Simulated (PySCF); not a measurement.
Screening by computed properties: pick the candidate that meets the target.

All species are isolated and taken at one optimised geometry, non-relativistic unless stated. Electronic properties by PySCF.

The conformers computed, where there is a choice (atom-mapped SMILES and torsion angles):
- `[O:1]=[C:2]=[P:3][CH2:4][CH2:5][PH2:6]`: C2–P3–C4–C5 77°, P3–C4–C5–P6 37°, H–P6–C5–C4 157°, H–P6–C5–C4 65°
- `[CH2:1]=[C:2]1[CH2:3][C@@H:4]1[NH2:5]`: H–N5–C4–C3 -148°, H–N5–C4–C3 92°
- `[CH3:1][SiH2:2][S:3][Si@@H:4]([SiH3:5])[CH2:6][F:7]`: C1–Si2–S3–Si4 -177°, Si2–S3–Si4–Si5 74°, S3–Si4–C6–F7 -174°
- `[CH2:1]=[N:2][CH:3]1[CH2:4][CH2:5]1`: C1–N2–C3–C4 -146°
- `[CH2:1]=[CH:2][NH:3][C:4](=[O:5])[CH:6]=[CH2:7]`: C1–C2–N3–C4 180°, C2–N3–C4–O5 0°, N3–C4–C6–C7 180°
- `[CH2:1]=[N:2]/[CH:3]=[N:4]/[CH3:5]`: C1–N2–C3–N4 55°
- `[CH3:1][C:2](=[O:3])[NH:4][C:5]1=[CH:6][CH2:7]1`: C1–C2–N4–C5 180°, C2–N4–C5–C6 0°

Question: Wanted: lowest triplet excitation (Tamm–Dancoff) above 4.3 eV (TDA CAM-B3LYP/def2-SVPD) and HOMO–LUMO gap below 9.1 eV (CAM-B3LYP/def2-SVPD), at GFN2-xTB geometries. Which candidate meets both?
A. `O=C=PCCP`
B. `C[SiH2]S[Si@@H]([SiH3])CF`
C. `C=NC1CC1`
D. `C=C1C[C@@H]1N`
E. `c1pcc(cc1C)C#N`
F. `C#CC#[NH+]`
G. `Cc1cpc(C)s1`

Answer: B. Computed values:
```
                  species  lowest triplet excitation (Tamm–Dancoff)  HOMO–LUMO gap
                 O=C=PCCP                                   2.34 eV        6.77 eV
              Cc1cpc(C)s1                                   2.83 eV        7.42 eV
           c1pcc(cc1C)C#N                                   3.16 eV        7.65 eV
               C#CC#[NH+]                                   3.80 eV        9.32 eV
                 C=NC1CC1                                   4.25 eV        9.65 eV
            C=C1C[C@@H]1N                                   4.45 eV        9.52 eV
C[SiH2]S[Si@@H]([SiH3])CF                                   5.27 eV        8.92 eV
```

Question: Wanted: smallest rotational constant below 1.25 GHz (GFN2-xTB) and lowest singlet excitation below 4.7 eV (TDDFT CAM-B3LYP/def2-SVPD), at GFN2-xTB geometries. Which candidate meets both?
A. `O=C=PCCP`
B. `C=N/C=N/C`
C. `CC1=CC(C#N)=CP=C1`
D. `C[SiH2]S[Si@@H]([SiH3])CF`
E. `C=C1C[C@@H]1N`
F. `C=NC1CC1`
G. `C=CNC(=O)C=C`

Answer: C. Computed values:
```csv
species,smallest rotational constant,lowest singlet excitation
C[SiH2]S[Si@@H]([SiH3])CF,0.471 GHz,5.70 eV
CC1=CC(C#N)=CP=C1,0.748 GHz,4.60 eV
C=CNC(=O)C=C,1.200 GHz,4.77 eV
O=C=PCCP,1.308 GHz,2.67 eV
C=N/C=N/C,2.563 GHz,4.49 eV
C=NC1CC1,3.208 GHz,5.06 eV
C=C1C[C@@H]1N,3.262 GHz,6.06 eV
```

Question: Wanted: dipole moment above 3.6 D (CAM-B3LYP/def2-SVPD) and HOMO energy below -8 eV (CAM-B3LYP/def2-SVPD), at GFN2-xTB geometries. Which candidate meets both?
A. `C=C1C[C@@H]1N`
B. `C(P)CP=C=O`
C. `C1(=CC1)NC(C)=O`
D. `N#Cc1cpcc(C)c1`
E. `C=CNC(=O)C=C`

Answer: D. Computed values:
| species | dipole moment | HOMO energy |
| --- | --- | --- |
| C=C1C[C@@H]1N | 1.36 D | -8.46 eV |
| C(P)CP=C=O | 2.53 D | -7.49 eV |
| C=CNC(=O)C=C | 3.45 D | -8.08 eV |
| C1(=CC1)NC(C)=O | 3.73 D | -7.73 eV |
| N#Cc1cpcc(C)c1 | 4.42 D | -8.80 eV |

Question: Wanted: static isotropic polarisability between 70 au and 85 au (CAM-B3LYP/def2-SVPD) and electronic spatial extent ⟨r²⟩ about the centre of nuclear charge below 1000 bohr² (CAM-B3LYP/def2-SVPD), at GFN2-xTB geometries. Which candidate meets both?
A. `O=C=PCCP`
B. `C=C1C[C@@H]1N`
C. `Cc1cpc(C)s1`
D. `[NH+]#CC#C`
E. `CC1=CC(C#N)=CP=C1`
F. `C=CNC(=O)C=C`
G. `C[SiH2]S[Si@@H]([SiH3])CF`

Answer: F. Computed values:
| species | static isotropic polarisability | electronic spatial extent ⟨r²⟩ about the centre of nuclear charge |
| --- | --- | --- |
| [NH+]#CC#C | 36.3 au | 263 bohr² |
| C=C1C[C@@H]1N | 56.9 au | 428 bohr² |
| C=CNC(=O)C=C | 78.8 au | 962 bohr² |
| O=C=PCCP | 90.8 au | 973 bohr² |
| Cc1cpc(C)s1 | 100.8 au | 1081 bohr² |
| CC1=CC(C#N)=CP=C1 | 109.6 au | 1446 bohr² |
| C[SiH2]S[Si@@H]([SiH3])CF | 130.5 au | 2371 bohr² |

Cost: 10 timed runs behind this (TDDFT CAM-B3LYP/def2-SVPD; inputs of 6 to 18 atoms) took 3.8 s to 2.4 min of wall time each (median 34 s), on one thread of various Arm Neoverse and Intel Xeon processors (where recorded). Some hosts were shared with other jobs.
